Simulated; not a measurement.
The input:
Input:
```yaml
crystal:
  periodic: [false, false, false]
  atoms:
    - {symbol: Se, position_ang: [-0.00000000, -0.00000000, -1.08303360]}
    - {symbol: Se, position_ang: [0.00000000, 0.00000000, 1.08303360]}
basis:
  gaussian:
    orbitals: 3-21G.json
hamiltonian:
  xc: b3lyp
magnetization: {spin_polarized: true, initial_magnetization: 2}
```
The basis file holds 3-21G in the JSON format of the Basis Set Exchange.

Question: Give the total energy at the level B3LYP/3-21G.

Answer: -4780.4146 Eh

Question: What <S^2> does B3LYP/3-21G give?

Answer: 2.002

Question: What number of basis functions does 3-21G give here, with Cartesian d functions?

Answer: 46
